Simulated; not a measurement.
Reactions of CH₆ClGeNO, SMILES `C[O][GeH]([NH2])[Cl]`.

Isolated molecules relaxed with PBE0-D4/def2-TZVP; ΔE leaves out vibrations. CBS: MP2 limit from def2 TZ/QZ plus the TZ coupled-cluster correction, frozen cores. This one scheme is used for every species. Functionals use def2-TZVPP. B3LYP here is the variant with VWN-RPA as its local correlation; programs differ in this. Open shells (•) are unrestricted, without spin–orbit coupling. def2 core potentials past Kr. For Ge, Sn outer-core shells are correlated without core-valence functions, which leaves a few kJ/mol of doubt a bond. Scalar relativity is left out up to krypton. Each species was taken in one conformer, which may not be the lowest. Close contacts that the SMILES don't draw, and that count in the energies: S···Si 2.68 Å in `C[SiH]1CSS1`; S···Si 2.66 Å in `C1[SiH2]SS1`.

| reaction | B3LYP-D4 (eV) | MP2/CBS(def2) (eV) | ωB97X-V (eV) | HF/CBS(def2) (eV) | CCSD(T)/CBS(def2) (eV) |
| --- | --- | --- | --- | --- | --- |
| `C[O][GeH]([NH2])[Cl]` → `[NH2][GeH2][Cl]` + `C=O` | 1.40 | 1.60 | 1.52 | 1.24 | 1.50 |
| `C[O][GeH]([NH2])[Cl]` → HCl + `C[O][Ge][NH2]` | 1.02 | 1.28 | 1.32 | 1.31 | 1.18 |
| `C[O][GeH]([NH2])[Cl]` → `[CH3][Ge]([NH2])([OH])[Cl]` | -1.05 | -1.23 | -1.06 | -0.97 | -1.15 |
| `C[O][GeH]([NH2])[Cl]` → `[NH2][GeH][Cl]`• + `C[O]`• | 3.75 | 4.69 | 4.06 | 2.85 | 4.28 |
| `C[O][GeH]([NH2])[Cl]` + `C[SiH]1CSS1` → `C[O][Ge]([CH3])([NH2])[Cl]` + `C1[SiH2]SS1` | 0.02 | -0.01 | 0.02 | 0.03 | -0.01 |
| `C[O][GeH]([NH2])[Cl]` → `C[O][Ge][Cl]` + NH₃ | 0.23 | 0.56 | 0.60 | 0.56 | 0.48 |
| `C[O][GeH]([NH2])[Cl]` + `C=[CH][Sn]([F])([F])[F]` → `C=[CH][GeH]([NH2])[Cl]` + `C[O][Sn]([F])([F])[F]` | 0.33 | 0.29 | 0.34 | 0.38 | 0.30 |
| `C[O][GeH]([NH2])[Cl]` + CH₃SH → `C[O][GeH]([Cl])[S]C` + NH₃ | -0.47 | -0.49 | -0.40 | -0.23 | -0.44 |
| `C[O][GeH]([NH2])[Cl]` → `[NH2][GeH]([OH])[CH2]Cl` | 0.75 | 0.62 | 0.73 | 0.91 | 0.64 |
| `C[O][GeH]([NH2])[Cl]` + `O[Si@H](Cl)[Si@@H](O)F` → `[NH2][GeH]([F])[Cl]` + `CO[Si@@H](O)[Si@@H](O)Cl` | 0.09 | 0.15 | 0.08 | 0.03 | 0.14 |

Largest T1 diagnostic: 0.019, for `C[O]`•.

Wall times of runs on species here (2 to 14 atoms): PBE0-D4/def2-TZVPP single point (22 runs), 0.2 to 13 s each on 2 to 4 threads, plus one NVIDIA H100 GPU for 3 of the runs; wB97X-V/def2-TZVPP single point (22 runs), 0.6 to 23 s each on 2 to 4 threads, plus one NVIDIA H100 GPU for 3 of the runs; PBE0-D4/def2-TZVP relaxation (22 runs), 0.65 s to 1.7 min each on 2 to 4 threads, plus one NVIDIA H100 GPU for 6 of the runs; PBE0-D4/def2-TZVP vibrational analysis (14 runs), 1.5 s to 4.4 min each on 2 to 4 threads. They ran on various AMD EPYC, Arm Neoverse and Intel Xeon processors (where recorded). Some hosts and some GPUs were shared, and the program was a development build.
